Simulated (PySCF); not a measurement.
## Correlation energy of Db⁴⁺ (dubnium, charge +4)

Starting occupation: [Rn] 5f14 6d1, 6d5/2 with m_j = +5/2. All numbers are calculated (PySCF 2.14, X2C-1e with screened-nucleus spin-orbit coupling, Gaussian nucleus, in dyall-v2z (26s23p16d12f, 259 functions)). Frozen: [Xe] 4f14 5d10 5f14; 9 electrons correlated; the 214 highest virtual spinors left out.

MP2 pair energies summed by pair of shells (mhartree):

```csv
pair,energy,share (%)
6p3/2-6p3/2,-41.58,30.0
6p1/2-6p3/2,-35.98,26.0
6d5/2-6p3/2,-16.94,12.2
6p3/2-6s1/2,-16.21,11.7
6p1/2-6p1/2,-8.51,6.1
6p1/2-6s1/2,-7.21,5.2
6d5/2-6p1/2,-5.88,4.2
6s1/2-6s1/2,-3.94,2.8
6d5/2-6s1/2,-2.32,1.7
```

Total MP2 correlation energy: -138.57 mhartree.

This basis was not built for core-valence correlation, so the inner-shell part is incomplete.

Run time: the PySCF run behind this took 0.77 s of wall time on 8 threads of Intel Xeon 6975P-C. The host was shared with other jobs, which can slow a run. Work shared with other runs, such as the integrals, isn't counted.
